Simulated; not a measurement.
The structure below was handed to an optimiser as a first guess. [Cl5Si2]+ (intended: bonds 5 Cl–Si, 1 Si–Si), positions of Si2 and Cl7 exchanged.

```xyz
7

Cl     2.0267    -2.0600     0.1403
Si    -1.8447    -0.9306    -1.4879
Cl     2.5919     1.2318    -0.0471
Si    -1.0790     0.1897    -0.0265
Cl    -1.7309    -0.3335     1.7855
Cl    -1.2696     2.1455    -0.3748
Cl     1.3057    -0.2429     0.0106
```
Charge +1, spin multiplicity 1.

What does the optimisation end at, by PBE0-D3(BJ)/def2-TZVP, restricted as run?

After 37 energy evaluations the energy has fallen by 157.9 kcal/mol and it rearranges. Against the start: No longer counted as bonds: Cl1–Cl7 (1.96 → 3.13 Å). Newly counted as bonds: Cl1–Si2 (4.35 → 2.06 Å). The end point (Cs): very flat minimum (lowest mode 20 cm⁻¹; its symmetry is not resolved).

Final geometry:
```xyz
7

Cl     0.5844    -2.5192    -1.2163
Si    -1.3887    -2.0170    -0.9001
Cl     2.1302     1.9004     0.8132
Si    -0.7841     0.1811     0.1177
Cl    -1.0293     0.4352     2.0924
Cl    -1.1523     1.8611    -0.9149
Cl     1.6400     0.1583     0.0080
```

Another start of this set ends 104.9 kcal/mol lower at this level (the intended structure, bonds 5 Cl–Si, 1 Si–Si; Cs). Bonds are judged by distance (1.2 times the sum of covalent radii, 1.32 for bridging hydrogen, 1.5 where pieces are held stiffly; atoms across a flat four-ring of two O, N, S or halogen bridges, and doubly bridged s-block atoms, are not joined).
